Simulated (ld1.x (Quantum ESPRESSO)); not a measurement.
Rn (Z = 86): TM pseudisation with PBE, scalar-relativistic reference atom.

```json
{
 "Element": "Rn",
 "Generator": "ld1.x (Quantum ESPRESSO) 7.5",
 "Type": "norm-conserving Troullier–Martins (Kleinman–Bylander form)",
 "Functional": "PBE",
 "Relativity": "scalar-relativistic",
 "Frozen core": "[Xe] 4f14 5d10",
 "Valence charge": "8",
 "Reference configuration": "6s2 6p6",
 "Partial waves": "6p (bound): rc 1.65 bohr; 6s (bound): rc 1.60 bohr",
 "Local potential": "the s channel",
 "Core correction": "none"
}
```

All-electron outer shells of the reference configuration (PBE, scalar-relativistic, ld1.x):

```
shell  level (eV)  outermost node (bohr)  outermost maximum (bohr)
   5p     -127.78                   0.45                      0.81
   5d      -46.27                   0.48                      0.94
   6s      -21.88                   0.90                      1.64
   6p       -7.71                   1.04                      2.06
```

Estimate the cutoffs (Ry, on a coarse ladder) from which the occupation-weighted sum of valence levels, in a spherical-Bessel basis at the reference potential, stays within 10 and 1 mRy of its value at 400 Ry.

55 Ry and 140 Ry.

Does the potential have ghost states?

No extra level below or beside the all-electron valence levels (p, s, d, f tested).

Tests: 6s2 6p5; 6s2 6p4; 6s2 6p3; 6s2 6p5.5; 6s1 6p6; 6s2 6p2. Which has the largest error in its energy relative to the reference configuration, and how large is it?

6s2 6p2, with -122 meV (all-electron minus pseudo) on +101.42 eV.

Cost: the calculation behind this needed 1.2 s (wall time) on one thread (processor not recorded).
